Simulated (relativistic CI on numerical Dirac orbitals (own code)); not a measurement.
Calculated at this level of theory: Dirac-Coulomb-Breit CI, orbitals from a KLI potential per configuration, QED by a radiative potential, unscaled Slater integrals (own radial code, finite nucleus).

The strongest absorption lines from the ground level of an ion, among the configurations computed and to levels below about 12300 eV (vacuum wavelength in nm, gf): 0.13321 (0.32), 0.15540 (0.068), 0.17777 (1.6), 0.18279 (0.17), 0.22694 (0.59), 0.41595 (0.97), 1.3043 (0.57), 2.9639 (0.016).

Problem. Which ion is it?
A. Mt XC
B. Ts C
C. Md LXXXIV
D. Mt XCII

Solution. D. Mt XCII has 18 electrons and the ground level 3s2.3p6 1S_0; the strongest line goes to 3s2.3p5.4d 1P°_1. The pattern of lines fixes the number of electrons, and along that sequence the line energies rise steadily with the charge (about as its square where n changes within one kind of shell, about linearly where n is kept but much faster in heavy ions where fine structure, which grows about as Z⁴, sets the gap, and irregularly where shells cross), which fixes Z. Configurations outside the model, such as inner-shell arrays, can give stronger lines. At this charge energies of transitions that change n are usually good to better than 1 %, and those within a shell (Δn = 0) to a few per cent.

LS names give the leading component of a level, which can be under half, so a name can repeat, a term be missing and a line seem to break the LS rules.

The run behind this took 1.1 s on one thread of Intel Xeon 6975P-C (Granite Rapids). The host was shared, so the time is rough.
